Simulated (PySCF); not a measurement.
Compound: W(IH)(CO)5, C8H4N2O5W (singlet state).
Structure used (PBE0-D3(BJ)/def2-SVP), in Å, numbered top down from 1:
```
atom  x, y, z in Å
W1    -0.0032    0.0001   -1.3935
C2    -0.0073    0.0002    0.8387
N3    -0.6760   -0.8181    1.6847
C4    -0.4421   -0.5240    3.0112
C5     0.4160    0.5285    3.0127
N6     0.6583    0.8189    1.6869
H7    -1.2797   -1.5562    1.3461
H8    -0.8916   -1.0766    3.8308
H9     0.8632    1.0809    3.8337
H10    1.2605    1.5589    1.3499
C11    0.0005   -0.0046   -3.4279
O12    0.0024   -0.0087   -4.5778
C13    2.0559    0.0117   -1.3829
O14    3.2036    0.0266   -1.3786
C15   -2.0625   -0.0073   -1.3914
O16   -3.2102   -0.0161   -1.3916
C17   -0.0142    2.0575   -1.3941
O18   -0.0152    3.2059   -1.3926
C19    0.0039   -2.0574   -1.3858
O20    0.0000   -3.2058   -1.3793
```

Method: TDDFT CAM-B3LYP/def2-SVPD, vertical, gas phase, core orbitals frozen in the response, def2 core potentials past Kr in PySCF 2.14.0, density-fitted response routines. Spin–orbit coupling is left out.

Ground-to-excited transition dipoles (e·a0, same axes as the geometry; the sign carries no meaning), for the states with f of 0.002 or more among the lowest 9:

| state | E (hartree) | μx | μy | μz |
| --- | --- | --- | --- | --- |
| S1 | 0.1206 | 0.277 | -0.212 | 0.001 |
| S3 | 0.1216 | 0.003 | -0.006 | 0.172 |
| S4 | 0.1228 | 0.198 | 0.258 | 0.002 |
| S7 | 0.1353 | -0.001 | 0.001 | 0.482 |
| S8 | 0.1438 | -0.144 | -0.058 | -0.002 |
| S9 | 0.1450 | 0.075 | -0.193 | 0.001 |

Task: What oscillator strength does each state have?

Result: f = (2/3) ΔE |μ|² with ΔE in hartree (27.2114 eV).

```csv
state,|μ|² (au),|μ| (D),f
S1,0.122,0.89,0.010
S3,0.030,0.44,0.002
S4,0.106,0.83,0.009
S7,0.232,1.23,0.021
S8,0.024,0.39,0.002
S9,0.043,0.53,0.004
```

Task: The point group is C2. Which irreducible representation does each state belong to?

Result: From a totally symmetric ground state, an allowed state transforms like the component of the dipole operator along its μ. Polarised along the twofold axis, so A: S3 and S7. Polarised across the twofold axis, so B: S1, S4, S8 and S9.

Task: Which bond between heavy atoms lies closest to the direction of the S7 transition dipole?

Result: W1–C11, W1–C2 and C11–O12, at 0° from it; next N3–C4 and C5–N6 at 16°.

Task: What peak molar absorption coefficient would the strongest computed level give as a lone Gaussian band 0.3 eV wide at half height?

Result: ε(max) = 2.175×10⁸ f / FWHM, with the width in cm⁻¹. S7: 2.175×10⁸ × 0.0210 / 2420 ≈ 1900 L mol⁻¹ cm⁻¹.

The TDDFT CAM-B3LYP/def2-SVPD run behind this (20 atoms in its input) took 3.1 min of wall time on 2 threads of Intel Xeon 6975P-C, with a peak memory of 3.7 GiB. The host was shared with other jobs, which can slow a run.
